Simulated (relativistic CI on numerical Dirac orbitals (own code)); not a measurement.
Computed by Dirac-Coulomb-Breit CI, KLI orbitals optimised for each configuration, model QED, unscaled Slater integrals (own radial code, finite nucleus).

Configurations in the expansion (outside the closed core [Ar] 3d10 4s2): 4p6 4d10 4f14, 4p6 4d10 4f13 5s, 4p6 4d10 4f12 5s2, 4p6 4d10 4f13 5p, 4p6 4d10 4f12 5s 5p, 4p6 4d10 4f13 5d, 4p6 4d10 4f12 5p2, 4p6 4d10 4f12 5s 5d, 4p6 4d9 4f14 5s, 4p6 4d9 4f13 5s2, 4p6 4d10 4f13 5f, 4p6 4d10 4f12 5p 5d, 4p6 4d9 4f13 5s 5p, 4p6 4d9 4f14 5p, 4p6 4d10 4f13 6s, 4p6 4d10 4f12 5d2, 4p6 4d10 4f13 5g, 4p6 4d9 4f13 5p2, 4p6 4d9 4f13 5s 5d, 4p6 4d10 4f13 6p, 4p6 4d8 4f14 5s2, 4p6 4d9 4f14 5d, 4p5 4d10 4f13 5s2, 4p6 4d10 4f13 6d, 4p6 4d9 4f13 5p 5d, 4p5 4d10 4f14 5s, 4p6 4d8 4f14 5s 5p, 4p6 4d10 4f13 6f, 4p5 4d10 4f13 5s 5p, 4p6 4d9 4f14 5f, 4p6 4d10 4f13 7s, 4p6 4d9 4f13 5d2, 4p6 4d8 4f14 5p2, 4p6 4d10 4f13 7p, 4p6 4d8 4f14 5s 5d, 4p5 4d10 4f14 5p. Levels of other configurations are missing.

At this charge energies of transitions that change n are usually good to better than 1 %, and those within a shell (Δn = 0) to a few per cent.

Outline of the computed level scheme of No XLIII. Lowest level of each configuration: 4p6 4d10 4f14 1S_0 at 0.000 eV; 4p6 4d10 4f13 5s 3F°_4 at 286.068 eV; 4p6 4d10 4f13 5p 3D_3 at 376.999 eV; 4p6 4d10 4f12 5s2 3H_6 at 582.755 eV; 4p6 4d10 4f12 5s 5p 5G°_6 at 663.329 eV; 4p6 4d10 4f13 5d 3P°_2 at 664.475 eV.

Some strong electric-dipole decays among the lowest 45 levels: 4p6 4d10 4f13 5d 3H°_5 → 4p6 4d10 4f13 5p 3G_4 (2.2e+12 s⁻¹); 4p6 4d10 4f13 5d 3P°_2 → 4p6 4d10 4f13 5p 3D_3 (2.0e+12 s⁻¹); 4p6 4d10 4f13 5d 3F°_3 → 4p6 4d10 4f13 5p 3D_3 (1.7e+12 s⁻¹); 4p6 4d10 4f13 5d 3G°_4 → 4p6 4d10 4f13 5p 3G_4 (1.3e+12 s⁻¹); 4p6 4d10 4f13 5p 3G_5 → 4p6 4d10 4f13 5s 3F°_4 (1.2e+12 s⁻¹); 4p6 4d10 4f13 5p 3G_4 → 4p6 4d10 4f13 5s 3F°_3 (1.2e+12 s⁻¹); 4p6 4d10 4f13 5p 3D_1 → 4p6 4d10 4f13 5s 3F°_2 (1.2e+12 s⁻¹); 4p6 4d10 4f13 5p 1D_2 → 4p6 4d10 4f13 5s 1F°_3 (1.2e+12 s⁻¹).

LS names give the leading component of a level, which can be under half, so a name can repeat, a term be missing and a line seem to break the LS rules.

Cost: the run behind this needed 8.3 s of wall time on one thread (processor not recorded).
